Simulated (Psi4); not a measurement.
HCl3HfO, charge +1, doublet, at the geometry of the source list (the multiplicity is a formal guess) (core potentials on Hf).

Here is a job for Psi4.
```
memory 2 GB

molecule mol {
1 2
Hf    0.354600    0.042300   -0.046000
Cl    2.297800    0.911500   -0.760000
Cl    0.776000   -0.742900    2.010200
Cl   -0.064400   -1.780100   -1.287900
O    -1.233800    0.953300   -0.004900
H    -2.130200    0.615800    0.088600
}

set {
  basis def2-svp
  reference uks
}

energy('m06-2x')
print_variables()
```

### Question
Estimate the total energy that M06-2X/def2-SVP in Psi4 returns for this input.

### Answer
-1503.6486 Eh

### Question
Predict the number of basis functions from M06-2X/def2-SVP.

### Answer
105

### Question
Estimate the nuclear repulsion energy that M06-2X/def2-SVP returns for this input.

### Answer
377.9404 Eh

These values belong to the state on which the SCF converged, which isn't shown to be the lowest.
